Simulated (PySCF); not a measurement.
Species: Ga(NHMe2)Cl3, C2H7Cl3GaN.
SMILES: `C[NH](C)->[Ga]([Cl])([Cl])[Cl]`

Computed, not measured: TDDFT CAM-B3LYP/def2-SVPD, vertical, gas phase, core orbitals frozen in the response in PySCF. Geometry: PBE0-D3(BJ)/def2-SVP; no solvent, vibrations or thermal averaging. The CAM-B3LYP/def2-SVPD calculation is non-relativistic and has no spin–orbit coupling, an omission that weighs most on gallium.

Each state is given a Gaussian of 0.25 eV full width at half maximum, with ε(max) = 2.175×10⁸ f / Δν̃ (Δν̃ the width in cm⁻¹). The width is an assumption, not a result. The curve ends short of the highest state used, and states not computed would add to its high-energy end.

(λ (nm), ε (L mol⁻¹ cm⁻¹)): (151.6, 723), (152.3, 595), (153.1, 431), (153.8, 293), (154.5, 180), (155.2, 100), (156.0, 45), (156.7, 20), (157.4, 9), (158.1, 5), (158.9, 10), (159.6, 30), (160.3, 89), (161.0, 237), (161.7, 571), (162.5, 1380), (163.2, 2701), (163.9, 4831), (164.6, 7926), (165.4, 12618), (166.1, 17424), (166.8, 22332), (167.5, 26664), (168.3, 30090), (169.0, 31299), (169.7, 30783), (170.4, 28828), (171.2, 25468), (171.9, 22121), (172.6, 18806), (173.3, 15725), (174.0, 12935), (174.8, 10082), (175.5, 7858), (176.2, 5899), (176.9, 4236), (177.7, 2730), (178.4, 1757), (179.1, 1071), (179.8, 618), (180.6, 309), (181.3, 160), (182.0, 79), (182.7, 38), (183.5, 16), (184.2, 8), (184.9, 4), (185.6, 2), (186.3, 1), (187.1, 1), (187.8, 0), (188.5, 0), (189.2, 0), (190.0, 0), (190.7, 0), (191.4, 0)

(1) Where are the band maxima, and which computed states make them?

(2) Coming from long wavelengths, where does ε first pass 100 L mol⁻¹ cm⁻¹?

Answers

(1) 169 nm (7.33 eV), ε about 31000, made up of S4 (30%), S5 (30%) and S6 (35%) (ε in L mol⁻¹ cm⁻¹; maxima over ε = 5, shares over 10%). At its high-energy end, 8.18 eV, the curve is still rising (ε about 730, from S8). The states used: S1 6.85 eV (f 0.0000); S2 7.13 eV (f 0.036); S3 7.15 eV (f 0.040); S4 7.30 eV (f 0.089); S5 7.32 eV (f 0.089); S6 7.40 eV (f 0.122); S7 8.11 eV (f 0.0001); S8 8.19 eV (f 0.0055); S9 8.35 eV (f 0.0020); S10 8.44 eV (f 0.012); S11 8.56 eV (f 0.0090); S12 8.58 eV (f 0.0006); S13 8.74 eV (f 0.088); S14 8.74 eV (f 0.032); S15 8.78 eV (f 0.076).

(2) At about 182 nm (6.82 eV), 0.03 eV below S1.

On Arm Neoverse V2, one thread (shared host), this took 73 s of wall time (with the writing of density and orbital grids) and 1.3 GiB of memory at its peak.
